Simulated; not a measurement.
Input file:

```yaml
crystal:
  periodic: [false, false, false]
  atoms:
    - { symbol: C, position_ang: [-0.65925, -1.57834, -0.43376] }
    - { symbol: "N", position_ang: [-0.7542, -0.40882, -0.77315] }
    - { symbol: As, position_ang: [-1.56197, 0.44133, -2.61978] }
    - { symbol: H, position_ang: [-0.25702, -1.95627, 0.54487] }
    - { symbol: H, position_ang: [-2.64361, 1.09326, -1.78326] }
    - { symbol: H, position_ang: [-2.58333, -0.62374, -3.01841] }
total_charge: -1
basis:
  gaussian: { orbitals: def2-SVP }
hamiltonian:
  xc: pbe
relax:
  f_tol: 0.015
  max_steps: 40
```

Launched with:

```bash
$ dft run input.yaml --threads 1 --pin off --max-ram 2048MiB --backend cpu --events-out ev --progress --plain --runs-dir out
```

Hardware: 1 thread of Arm Neoverse V2, with other jobs on the host.

Roughly how long does this run take, and how much memory?

56 s, with a peak of 0.14 GiB, for 40 ionic steps.
